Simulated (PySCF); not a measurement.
## Structure revision by computed shifts

A compound C8H8ClP gives the data below (simulated from a calculation) and was assigned the structure `Clc1cc(C2CC2)ccp1`.

¹³C{¹H} NMR (computed): δ 160.6 (CH), 159.4 (CH), 158.9 (C), 151.2 (C), 128.5 (CH), 21.8 (CH), 15.6 (CH2, 2C).

¹H NMR (400 MHz, computed): δ 8.89 (m, 1H), 8.86 (m, 1H), 6.73 (m, 1H), 1.81 (m, 1H), 1.17 (m, 2H), 0.74 (m, 2H).

Computational details: shieldings: GIAO PBE0/pcSseg-1, geometry from GFN2-xTB, in PySCF (gas phase, single conformer, one averaged value for each set of equivalent atoms, non-relativistic).

δ = σ(ref) − σ, references computed at the same level: ¹H (σref 31.72), ¹³C (σref 186.93) vs TMS.

(1) Compare with the shifts computed for the proposed structure, pairing carbons in order of shift.

(2) Which isomer fits?

Answers

(1) Mapped SMILES: `[Cl:1][c:2]1[cH:3][c:4]([CH:5]2[CH2:6][CH2:7]2)[cH:8][cH:9][p:10]1`. Hydrogens are named by the atom that carries them.

| atom | computed for proposal | given list | difference |
| --- | --- | --- | --- |
| C2 | 183.4 | 160.6 | +22.8 |
| C9 | 166.6 | 159.4 | +7.2 |
| C4 | 155.5 | 158.9 | -3.4 |
| C8 | 137.3 | 151.2 | -13.9 |
| C3 | 133.4 | 128.5 | +4.9 |
| C5 | 20.9 | 21.8 | -0.9 |
| C6 | 16.0 | 15.6 | +0.4 |
| C7 | 16.0 | 15.6 | +0.4 |

The rms difference is 10.0 ppm and the largest +22.8 ppm at C2 (aromatic carbon bearing chlorine). The carbon types in order of shift don't match either: C, CH, C, CH, CH, CH, CH2, CH2 for the proposal against CH, CH, C, C, CH, CH, CH2, CH2 in the data. The proposal doesn't fit.

(2) `Clc1cpcc(C2CC2)c1`.

δC 160.6, 159.4, 128.5: aromatic CH. δC 158.9: substituted aromatic carbon. δC 151.2: aromatic carbon bearing chlorine. δH 8.89, 8.86, 6.73: hydrogen on an aromatic CH; it sits in the deshielding region of the aromatic ring current.

Other isomers checked: Clc1pcccc1C1CC1 (rms 11.2 ppm); Clc1ccc(C2CC2)pc1 (rms 13.2 ppm).

The data come from this structure; uniqueness wasn't tested.

Carbons that carry Cl, above all several Cl atoms, come out too deshielded, partly because spin–orbit coupling is missing. Splittings by ³¹P in the carbon and heteronuclear signals aren't shown, as no couplings were computed. Shifts are as computed. Against solution values, carbons near 30 ppm lie about +3 ppm off and those near 130 ppm about +5 ppm; carbons on Cl a further +6 ppm. Of 1211 compounds with measured shifts, 218 miss one by over three times the rms of a fit or turn the order of signals round; such compounds aren't used in these exercises. Multiplicities follow the n + 1 count of equivalent neighbours, as no J values were calculated; m marks all less simple cases, F and P coupling included.

Run times: 4 timed runs behind this (PBE0/pcSseg-1 NMR shielding; inputs of 18 atoms) needed 32 s to 2.2 min of wall time each, on one thread of Intel Xeon 6975P-C (where recorded). Some hosts were shared with other jobs.
